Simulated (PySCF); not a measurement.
# Vertical excitation energies

C₄H₄F₂O.
SMILES with atom numbers: `[CH3:1][O:2][C:3]1=[C:4]([F:5])[C@@H:6]1[F:7]` (hydrogens: H8, H9, H10 on C1; H11 on C6)

Geometry (PBE0-D3(BJ)/def2-SVP, Å), atoms numbered from 1 in this order:
```
atom  x, y, z in Å
C1     1.777    0.260   -0.379
O2     0.679    1.130   -0.159
C3    -0.482    0.529   -0.014
C4    -1.769    0.543    0.196
F5    -2.875    1.207    0.404
C6    -1.187   -0.779    0.022
F7    -0.995   -1.610    1.109
H8     2.679    0.884   -0.365
H9     1.695   -0.241   -1.356
H10    1.839   -0.499    0.417
H11   -1.343   -1.421   -0.862
```

Theory: PySCF 2.14.0, density-fitted response routines, TDDFT wB97X-D/def2-SVPD, vertical, gas phase, core orbitals frozen in the response.

```
state  λ (nm)  E (eV)       f   main configurations (H = HOMO, L = LUMO)
   S1   187.3    6.62   0.024                                  H→L (83%)
   S2   168.4    7.36   0.150                   H→L+2 (56%), H→L+1 (32%)
   S3   155.1    7.99  0.0074      H→L+1 (46%), H→L+2 (22%), H→L+4 (10%)
   S4   151.7    8.17   0.011  H-1→L+2 (50%), H→L+3 (19%), H-1→L+1 (14%)
   S5   149.8    8.27   0.010                 H→L+3 (59%), H-1→L+2 (14%)
   S6   145.1    8.54   0.042  H-1→L (56%), H-2→L+2 (13%), H-1→L+1 (10%)
   S7   143.9    8.62   0.017                                H→L+4 (68%)
   S8   142.4    8.71   0.069  H-2→L+2 (52%), H-1→L (17%), H-2→L+1 (14%)
   S9   138.3    8.96   0.039                                H→L+5 (75%)
  S10   136.7    9.07  0.0040                 H-2→L (72%), H-2→L+1 (13%)
```

Triplets (Tamm–Dancoff): T1 5.22 eV, H→L+2 (67%), H→L+1 (20%); T2 6.39 eV, H→L (75%), H→L+1 (14%); T3 7.70 eV, H-1→L+2 (66%), H-1→L+1 (19%); T4 7.90 eV, H→L+1 (41%), H→L+4 (19%), H→L+2 (13%).

The lowest singlet comes at 187 nm (639 kJ/mol) in the vacuum ultraviolet; it is weak; its leading configuration is HOMO→LUMO (83%). The strongest level in the table is S2 at 7.36 eV (168 nm, f = 0.150). Löwdin shares by element: HOMO carbon 45% or more, oxygen 22%, fluorine 10% or more (atoms not listed hold the other 22%); LUMO carbon 65% (atoms not listed hold the other 35%). Weighted by f, the mean energy of these states is 8.00 eV. Of the 10 states listed, 7 reach f = 0.01 and none stays under 0.0005. The listed states span 2.45 eV, and the widest gap between neighbours is 0.74 eV (S1 to S2). All these states lie below the vertical ionisation energy of 9.63 eV (ΔSCF). Singlets were solved by full linear response, triplets in the Tamm–Dancoff approximation.

Time: 42 s. Hardware: Arm Neoverse V1, one thread, no GPU (shared host).

One conformer stands for the species.
